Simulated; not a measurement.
Start from `CC(F)(F)CCl` and change one atom or group to get `C[C](F)(F)[GeH3]`.

PBE0-D4/def2-TZVP geometries, multiplicity 1. Each molecule was computed in one conformer, which needn't be the lowest.

Scalar relativity is left out up to krypton.

| property | `CC(F)(F)CCl` |
| --- | --- |
| HOMO energy (B3LYP/def2-TZVPP) / eV | -8.56 |
| HOMO energy (PBE/def2-TZVPP) / eV | -7.34 |
| HOMO–LUMO gap (PBE0/def2-TZVPP) / eV | 9.41 |
| LUMO energy (B3LYP/def2-TZVPP) / eV | 0.29 |
| HOMO–LUMO gap (PBE/def2-TZVPP) / eV | 6.78 |
| size of the dipole moment (ωB97M-V/def2-TZVPP) / D | 1.68 |

Question: What does the change do to each property? (Estimate.)

Answer: The calculation gave: 
```csv
property,`C[C](F)(F)[GeH3]`,shift
HOMO energy (B3LYP/def2-TZVPP) / eV,-8.15,0.41
HOMO energy (PBE/def2-TZVPP) / eV,-6.90,0.44
HOMO–LUMO gap (PBE0/def2-TZVPP) / eV,8.95,-0.46
LUMO energy (B3LYP/def2-TZVPP) / eV,0.33,0.04
HOMO–LUMO gap (PBE/def2-TZVPP) / eV,6.71,-0.07
size of the dipole moment (ωB97M-V/def2-TZVPP) / D,2.03,0.35
```

Dipoles are sizes alone; their direction can turn.

B3LYP here is the variant with VWN-RPA as its local correlation; programs differ in this.

Positive LUMOs are unbound, so they and the gaps depend on the basis.

Wall-clock times of runs on species here (11 atoms): PBE0-D4/def2-TZVPP single point (2 runs), 3.6 s each; wB97M-V/def2-TZVPP single point (2 runs), 12 to 13 s each; PBE0-D4/def2-TZVP relaxation (2 runs), 27 to 30 s each. They ran on 4 threads of Arm Neoverse V2. The hosts were shared with other jobs. The program was a development build.
